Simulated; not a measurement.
C+, configuration [He] 2s1 2p2 (not the ground configuration).

All-electron calculation, Dirac Kohn-Sham, PBE, spin-unpolarised, spherical densities, finite nucleus; open shells fill j = l - 1/2 first; Fermi nuclear charge, rms radius 2.4702 fm. Program: a radial shooting solver on a logarithmic mesh with Libxc functionals.

Energy parts (hartree):
part                     energy
total                 -37.04453
kinetic                36.97028
electron-nucleus      -84.23593
Hartree                14.93602
exchange-correlation   -4.71490

Orbitals (lengths in bohr, moments of r in powers of bohr; r(90%) holds 90 % of the orbital's charge):
| orbital | occ. | eigenvalue (hartree) | r(90%) | <r^2> | small-component weight |
|---|---|---|---|---|---|
| 1s1/2 | 2 | -10.60804 | 0.485 | 0.09906 | 4.25e-04 |
| 2s1/2 | 1 | -0.94988 | 2.31 | 2.560 | 5.04e-05 |
| 2p1/2 | 2 | -0.62847 | 2.52 | 2.854 | 4.13e-05 |
| 2p3/2 | 0 | -0.62804 | 2.52 | 2.857 | 4.12e-05 |

The highest occupied level is 2p1/2 at -17.102 eV. The density falls to 0.001 e/bohr^3 at r = 3.25 bohr. Summed over all electrons, <r^2> = 8.466 bohr^2, which gives a Langevin (diamagnetic) susceptibility term of -6.71 x 10^-6 cm^3/mol.

The run behind this took 0.04 s (wall time) on one thread (processor not recorded).
